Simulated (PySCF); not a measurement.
## Working out the ionisation energy of Lr⁺

Lr⁺ [Rn] 5f14 7s2 (1S) → Lr²⁺ [Rn] 5f14 7s1 (2S). Computed with PySCF 2.14 in cc-pVDZ-X2C, with the spin-free X2C one-electron Hamiltonian (Gaussian nucleus). Frozen: [Xe] 4f14 5d10. Energies in hartree (1 hartree = 27.21139 eV):

| part | Lr⁺ (lower) | Lr²⁺ (upper) |
| --- | --- | --- |
| UHF | -37521.996310 | -37521.518521 |
| CCSD correlation | -0.886033 | -0.845019 |
| (T) | -0.020233 | -0.016480 |

Task: What does Hartree-Fock give?

Result: (-37521.518521) − (-37521.996310) = 0.477789 hartree = 13.001 eV.

Task: What do CCSD and CCSD(T) give?

Result: The CCSD correlation energies differ by 0.041014 hartree = 1.116 eV and the triples by 0.003753 hartree = 0.102 eV, so CCSD gives 14.117 eV and CCSD(T) 14.219 eV.

A first-order spin-orbit estimate adds 0.000 eV to CCSD(T) (valence), giving 14.219 eV against 14.54 ± 0.04 eV (theoretical estimate listed by NIST; NIST Atomic Spectra Database, ionization energies).

A double-zeta basis recovers only part of the correlation energy.

What remains against the reference includes basis incompleteness, the frozen core and higher excitations.
